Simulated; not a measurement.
All-electron atom: Rn2+ in [Hg] 6p2 7s2 (not the ground configuration).

Calculated with a radial shooting solver on a logarithmic mesh with Libxc functionals: scalar-relativistic Kohn-Sham, PBE, spin-unpolarised, spherical densities, finite nucleus; Fermi nuclear charge, rms radius 5.6915 fm.

Energy parts (hartree):
total: -23545.1362
kinetic: 26979.6611
electron-nucleus: -58970.0167
Hartree: 8863.6287
exchange-correlation: -418.4093

Orbitals (lengths in bohr, moments of r in powers of bohr; <r^-3> diverges for s and p1/2; r(90%) holds 90 % of the orbital's charge):
[
 {"orbital": "1s", "occ.": "2", "eigenvalue (hartree)": "-3622.780", "<r^4>": "2.784e-07", "<1/r>": "109.2", "<r^-3>": "-", "r(90%)": "0.0277"},
 {"orbital": "2s", "occ.": "2", "eigenvalue (hartree)": "-660.6331", "<r^4>": "0.00003936", "<1/r>": "25.70", "<r^-3>": "-", "r(90%)": "0.0985"},
 {"orbital": "2p", "occ.": "6", "eigenvalue (hartree)": "-560.6006", "<r^4>": "0.00003375", "<1/r>": "22.18", "<r^-3>": "35840", "r(90%)": "0.0947"},
 {"orbital": "3s", "occ.": "2", "eigenvalue (hartree)": "-162.8229", "<r^4>": "0.001400", "<1/r>": "9.515", "<r^-3>": "-", "r(90%)": "0.239"},
 {"orbital": "3p", "occ.": "6", "eigenvalue (hartree)": "-134.5209", "<r^4>": "0.001599", "<1/r>": "8.506", "<r^-3>": "8469", "r(90%)": "0.248"},
 {"orbital": "3d", "occ.": "10", "eigenvalue (hartree)": "-107.3385", "<r^4>": "0.001228", "<1/r>": "7.949", "<r^-3>": "995.1", "r(90%)": "0.233"},
 {"orbital": "4s", "occ.": "2", "eigenvalue (hartree)": "-39.61486", "<r^4>": "0.02956", "<1/r>": "4.123", "<r^-3>": "-", "r(90%)": "0.510"},
 {"orbital": "4p", "occ.": "6", "eigenvalue (hartree)": "-30.34344", "<r^4>": "0.04009", "<1/r>": "3.680", "<r^-3>": "2141", "r(90%)": "0.552"},
 {"orbital": "4d", "occ.": "10", "eigenvalue (hartree)": "-20.13725", "<r^4>": "0.05223", "<1/r>": "3.318", "<r^-3>": "225.5", "r(90%)": "0.592"},
 {"orbital": "4f", "occ.": "14", "eigenvalue (hartree)": "-9.01381", "<r^4>": "0.07179", "<1/r>": "2.952", "<r^-3>": "48.00", "r(90%)": "0.639"},
 {"orbital": "5s", "occ.": "2", "eigenvalue (hartree)": "-8.44435", "<r^4>": "0.6192", "<1/r>": "1.791", "<r^-3>": "-", "r(90%)": "1.09"},
 {"orbital": "5p", "occ.": "6", "eigenvalue (hartree)": "-5.73620", "<r^4>": "1.049", "<1/r>": "1.544", "<r^-3>": "446.4", "r(90%)": "1.24"},
 {"orbital": "5d", "occ.": "10", "eigenvalue (hartree)": "-2.73059", "<r^4>": "2.636", "<1/r>": "1.229", "<r^-3>": "34.92", "r(90%)": "1.57"},
 {"orbital": "6s", "occ.": "2", "eigenvalue (hartree)": "-1.73507", "<r^4>": "17.12", "<1/r>": "0.7380", "<r^-3>": "-", "r(90%)": "2.50"},
 {"orbital": "6p", "occ.": "2", "eigenvalue (hartree)": "-1.12151", "<r^4>": "39.31", "<1/r>": "0.5956", "<r^-3>": "67.82", "r(90%)": "3.09"},
 {"orbital": "7s", "occ.": "2", "eigenvalue (hartree)": "-0.54190", "<r^4>": "390.5", "<1/r>": "0.3250", "<r^-3>": "-", "r(90%)": "5.46"}
]

The highest occupied level is 7s at -14.746 eV. The density falls to 0.001 e/bohr^3 at r = 5.16 bohr.

Timing: the run behind this took 0.21 s on one thread (processor not recorded).
